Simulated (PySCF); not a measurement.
C3H9BO2. Atoms are numbered in the order given.

```xyz
15

C     -0.2401     2.4581     0.0000
O     -0.7670     1.1478     0.0000
B      0.0136     0.0327     0.0000
C      1.5872     0.0947     0.0000
C     -0.7978    -1.3302     0.0000
O      0.0699    -2.4530     0.0000
H      0.3792     2.6471    -0.8935
H     -1.0801     3.1683     0.0000
H      0.3792     2.6471     0.8935
H      1.9614     0.6454    -0.8822
H      1.9614     0.6454     0.8822
H      2.0282    -0.9110     0.0000
H     -1.4747    -1.3223    -0.8832
H     -1.4747    -1.3223     0.8832
H     -0.4662    -3.2548     0.0000
```
Charge 0, spin multiplicity 1.

Geometry optimised at B3LYP-D3(BJ)/def2-SVP. The structure was generated by enumeration, and PubChem lists no compound with its InChIKey, so it may never have been made. Other conformers were not sampled.

These are PBE/def2-TZVP run with PySCF values and carry that method's errors.

ESP charges are fitted to the potential on shells at 1.4 to 2.0 van der Waals radii. Atomic charges (e):

| atom | ESP fit | IAO | meta-Löwdin | Mulliken |
|---|---|---|---|---|
| C1 | -0.17 | -0.22 | -0.13 | -0.22 |
| O2 | -0.47 | -0.35 | -0.33 | -0.21 |
| B3 | 0.83 | 0.39 | 0.31 | 0.15 |
| C4 | -0.80 | -0.61 | -0.49 | -0.46 |
| C5 | -0.11 | -0.22 | -0.13 | -0.10 |
| O6 | -0.63 | -0.55 | -0.53 | -0.43 |
| H7 | 0.09 | 0.14 | 0.11 | 0.12 |
| H8 | 0.13 | 0.16 | 0.13 | 0.14 |
| H9 | 0.09 | 0.14 | 0.11 | 0.12 |
| H10 | 0.17 | 0.16 | 0.13 | 0.12 |
| H11 | 0.17 | 0.16 | 0.13 | 0.12 |
| H12 | 0.19 | 0.17 | 0.14 | 0.16 |
| H13 | 0.03 | 0.14 | 0.11 | 0.10 |
| H14 | 0.03 | 0.14 | 0.11 | 0.10 |
| H15 | 0.42 | 0.35 | 0.33 | 0.29 |

Computed Mayer and Wiberg (Löwdin basis) orders of the bonds:
```tsv
bond	Mayer	Wiberg
C1–O2	0.95	1.41
O2–B3	1.38	1.85
B3–C4	1.05	1.30
B3–C5	1.02	1.20
C5–O6	0.99	1.56
C1–H7	0.97	0.93
C1–H8	0.97	0.94
C1–H9	0.97	0.93
C4–H10	0.94	0.85
C4–H11	0.94	0.85
C4–H12	0.94	0.86
C5–H13	0.91	0.83
C5–H14	0.91	0.83
O6–H15	0.90	1.03
```
